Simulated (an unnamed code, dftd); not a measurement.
Species: C2H2F, charge 0, doublet. C2H2F (SMILES [H]/[C]=C\F, doublet).
B3LYP-D3(BJ)/def2-TZVP minimum from the unnamed code:
```xyz
5

F      1.1062     0.0885    -0.0368
C     -0.2230     0.3470    -0.1841
C     -1.1505    -0.4619     0.2325
H     -0.3914     1.2935    -0.6825
H     -1.3230    -1.4006     0.7238
```
Charge 0, spin multiplicity 2.

Wanted: enthalpy of formation at 298 K (by atomisation, with harmonic B3LYP-D3(BJ) thermal terms and the atoms' measured values of the G2/97 table; no spin-orbit terms), in kcal/mol. Open shells are spin-unrestricted; no spin-orbit coupling. Cores are frozen in correlated methods. Rows without X2C or -DK are non-relativistic. CBS(X,Y): correlation extrapolated as X^-3, Hartree-Fock from the larger set (Q,5: extrapolated as (X+1)exp(-9√X)). A bracket is a step between two methods taken in the basis named. Functionals run without relativity, which enters their misses. Double hybrids freeze cores in their MP2 part. '+ core + X2C': CCSD(T) terms for core correlation (cc-pwCVTZ) and scalar relativity (cc-pVTZ-DK). For partners of very few electrons the exact lower level stands in for a higher one. The UHF reference of C2H2F ([H]/[C]=C\F, doublet) is spin-contaminated (<S^2> up to 0.18 over the pure value in the sets run).

| level | program | enthalpy of formation at 298 K (kcal/mol) | difference against the last row |
|---|---|---|---|
| PBE0-D4/def2-TZVPD | unnamed code + dftd4 | 22.6 | -5.7 |
| B2PLYP/def2-TZVPD | unnamed code | 32.5 | 4.2 |
| B2GP-PLYP-D3(BJ)/def2-TZVPD | unnamed code + dftd3 | 34.4 | 6.1 |
| MP2/cc-pVDZ | unnamed code | 63.8 | 35.5 |
| MP2/cc-pV5Z | unnamed code | 26.6 | -1.7 |
| MP2/CBS(cc-pVQZ,cc-pV5Z) | unnamed code | 24.1 | -4.2 |
| CCSD(T)/CBS(cc-pVQZ,cc-pV5Z) + core + X2C | unnamed code | 29.3 | 1.0 |
| CCSDT(Q)/cc-pVDZ | unnamed code | 68.7 | 40.4 |
| CCSD(T)/CBS(cc-pVQZ,cc-pV5Z) + [CCSDT(Q) - CCSD(T)]/cc-pVDZ + core + X2C | unnamed code | 28.3 | 0.0 |
